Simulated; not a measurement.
Correlation energies from several functionals, in hartree. Species: No+ [Rn] 5f14 7s1; Og [Rn] 5f14 6d10 7s2 7p6. All-electron calculation, non-relativistic Kohn-Sham, PBE, spin-polarised, spherical densities, point nucleus. Program: a radial shooting solver on a logarithmic mesh with Libxc functionals. Every spin shell is full or empty, so the densities are truly spherical. Functionals are evaluated on that one density, not self-consistently.

PW92: No+ -10.936; Og -12.886
VWN5: No+ -10.978; Og -12.934
PZ: No+ -10.949; Og -12.908
PBE: No+ -6.5924; Og -7.8584
P86: No+ -7.3738; Og -8.7845
PW91: No+ -7.0492; Og -8.3903
AM05: No+ -10.361; Og -12.236
B95: No+ -8.2478; Og -9.8547

Timing: of two timed runs behind this, the shorter took 0.52 s of wall time and the longer 0.54 s, on one thread (processor not recorded).
